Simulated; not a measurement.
The praseodymium ion Pr3+, configuration [Xe] 4f2 (the NIST ground configuration). Method: Dirac Kohn-Sham, BLYP, spin-unpolarised, spherical densities, point nucleus; open shells are shared between the two j in proportion to 2j + 1; computed with a radial shooting solver on a logarithmic mesh with Libxc functionals.

Unscreened Slater integrals over Kohn-Sham orbitals (eV). Large and small components are both included. Empty in this configuration: 5d3/2.

| integral | value |
|---|---|
| F0(4f7/2,4f7/2) | 24.826 |
| F2(4f7/2,4f7/2) | 11.603 |
| F4(4f7/2,4f7/2) | 7.2387 |
| F6(4f7/2,4f7/2) | 5.1957 |
| F0(4f7/2,4f5/2) | 24.939 |
| F2(4f7/2,4f5/2) | 11.659 |
| F4(4f7/2,4f5/2) | 7.2743 |
| G2(4f7/2,4f5/2) | 11.641 |
| G4(4f7/2,4f5/2) | 7.2637 |
| G6(4f7/2,4f5/2) | 5.2140 |
| F0(4f7/2,5p3/2) | 16.890 |
| F2(4f7/2,5p3/2) | 6.2473 |
| G2(4f7/2,5p3/2) | 3.5299 |
| G4(4f7/2,5p3/2) | 2.6922 |
| F0(4f7/2,5p1/2) | 17.498 |
| G4(4f7/2,5p1/2) | 2.9725 |
| F0(4f7/2,5d3/2) | 13.215 |
| F2(4f7/2,5d3/2) | 3.8536 |
| G3(4f7/2,5d3/2) | 1.6584 |
| G5(4f7/2,5d3/2) | 1.2532 |
| F0(4f5/2,4f5/2) | 25.054 |
| F2(4f5/2,4f5/2) | 11.716 |
| F4(4f5/2,4f5/2) | 7.3108 |
| F0(4f5/2,5p3/2) | 16.924 |
| F2(4f5/2,5p3/2) | 6.2202 |
| G2(4f5/2,5p3/2) | 3.4811 |
| G4(4f5/2,5p3/2) | 2.6607 |
| F0(4f5/2,5p1/2) | 17.536 |
| G2(4f5/2,5p1/2) | 3.8855 |
| F0(4f5/2,5d3/2) | 13.232 |
| F2(4f5/2,5d3/2) | 3.8257 |
| G1(4f5/2,5d3/2) | 2.0661 |
| G3(4f5/2,5d3/2) | 1.6313 |
| F0(5p3/2,5p3/2) | 14.351 |
| F2(5p3/2,5p3/2) | 7.7675 |
| F0(5p3/2,5p1/2) | 14.667 |
| G2(5p3/2,5p1/2) | 7.8820 |
| F0(5p3/2,5d3/2) | 12.000 |
| F2(5p3/2,5d3/2) | 5.9751 |
| G1(5p3/2,5d3/2) | 7.1174 |
| G3(5p3/2,5d3/2) | 4.4211 |
| F0(5p1/2,5p1/2) | 15.013 |
| F0(5p1/2,5d3/2) | 12.162 |
| G1(5p1/2,5d3/2) | 6.7770 |
| F0(5d3/2,5d3/2) | 10.605 |
| F2(5d3/2,5d3/2) | 5.6184 |

Timing: the run behind this took 0.22 s (wall time) on one thread (processor not recorded).
